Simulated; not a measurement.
Reaction: CH3N (SMILES C=N) + H+ → CH4N+ (SMILES C=[NH2+])
Each species at its own B3LYP-D3(BJ)/def2-TZVP minimum.

Property: proton affinity (enthalpy at 298 K, B3LYP-D3(BJ) rigid-rotor harmonic-oscillator terms), positive where energy is released, in kcal/mol. UHF or UKS for unpaired electrons; spin-orbit terms are left out. CBS(X,Y): correlation extrapolated as X^-3, Hartree-Fock from the larger set (Q,5: extrapolated as (X+1)exp(-9√X)). A bracket is a step between two methods taken in the basis named. Functionals run without relativity, which enters their misses. Double hybrids freeze cores in their MP2 part. 'core' is core correlation in cc-pwCVTZ, 'X2C' scalar relativity in cc-pVTZ-DK, both at CCSD(T).

CCSD(T)/CBS(cc-pVQZ,cc-pV5Z) + [CCSDT(Q) - CCSD(T)]/cc-pVTZ + [CCSDTQ - CCSDT(Q)]/cc-pVDZ + core + X2C gives 207.3 kcal/mol.

What does PBE/def2-TZVPD give here, and how do the other levels compare?

PBE gives 205.8 kcal/mol, 1.5 kcal/mol below it. Differences of the others: r2SCAN/def2-TZVPD 0.5; B3LYP/def2-TZVPD 0.2; PBE0/def2-TZVPD 1.3; wB97M-V/def2-TZVPD -2.1; B2PLYP/def2-TZVPD -0.7; CCSD(T)/CBS(cc-pVQZ,cc-pV5Z) + core + X2C 0.0 kcal/mol. Nearer than PBE: r2SCAN/def2-TZVPD, B3LYP/def2-TZVPD, PBE0/def2-TZVPD, B2PLYP/def2-TZVPD, CCSD(T)/CBS(cc-pVQZ,cc-pV5Z) + core + X2C.
